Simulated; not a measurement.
Reactions of `[SiH3]B1CO1`.

Isolated molecules relaxed with PBE0-D4/def2-TZVP; ΔE leaves out vibrations. CBS: MP2 limit from def2 TZ/QZ plus the TZ coupled-cluster correction, frozen cores. This one scheme is used for every species, atoms too. DFT in def2-TZVPP. No spin–orbit coupling; open shells (•) take unrestricted orbitals. Spin–orbit coupling would lower the free atoms: a little for B, C, O, Si. def2 core potentials past Kr. Bonds to Sn are less sure, by a few kJ/mol each and by 10 to 20 or more in all where they break to atoms, as the def2 sets lack core-valence functions. One conformer a species, not always the lowest.

```csv
reaction,LDA (SPW92) (kcal/mol),HF/CBS(def2) (kcal/mol),CCSD(T)/CBS(def2) (kcal/mol)
`[SiH3]B1CO1` + HCl → `ClB1CO1` + SiH₄,-19.1,-22.4,-19.4
`[SiH3]B1CO1` + `[OH][Al]([OH])[SH]` → `[OH][Al]([SH])[O][SiH3]` + `B1CO1`,-22.3,-35.3,-27.9
`[SiH3]B1CO1` + `C[O][Al]([OH])[Cl]` → `ClB1CO1` + `C[O][Al]([OH])[SiH3]`,11.9,19.6,16.9
`[SiH3]B1CO1` + `O[Si]O[SiH3]` → `[SiH3]O[Si]O[SiH3]` + `B1CO1`,-18.2,-30.7,-24.0
`[SiH3]B1CO1` + `BO` → `BOB1CO1` + SiH₄,-19.7,-29.0,-21.8
`[SiH3]B1CO1` → `B[SiH]1CO1`,23.5,23.0,22.5
`[SiH3]B1CO1` + `C[S][Sn][OH]` → `C[S][Sn][O][SiH3]` + `B1CO1`,-22.0,-33.1,-27.4
`[SiH3]B1CO1` + H₂S → `SB1CO1` + SiH₄,-18.0,-18.4,-17.1
`[SiH3]B1CO1` → B• + C• + 5 H• + O• + Si•,886.5,571.5,773.7
`[SiH3]B1CO1` + `B[SiH2]F` → `BB1CO1` + `F[SiH2][SiH3]`,-7.8,-4.9,-5.0
```

Largest T1 diagnostic: 0.018, for `B[SiH]1CO1`.

Wall-clock times of runs on species here (2 to 12 atoms): PBE0-D4/def2-TZVPP single point (21 runs), 0.2 to 8 s each on 2 to 4 threads, plus one NVIDIA H100 GPU for one of the runs; PBE0-D4/def2-TZVP vibrational analysis (19 runs), 1.5 s to 2.5 min each on 2 to 4 threads. They ran on various AMD EPYC, Arm Neoverse and Intel Xeon processors (where recorded). Some hosts and some GPUs were shared, so the times are rough. The program was a development build.
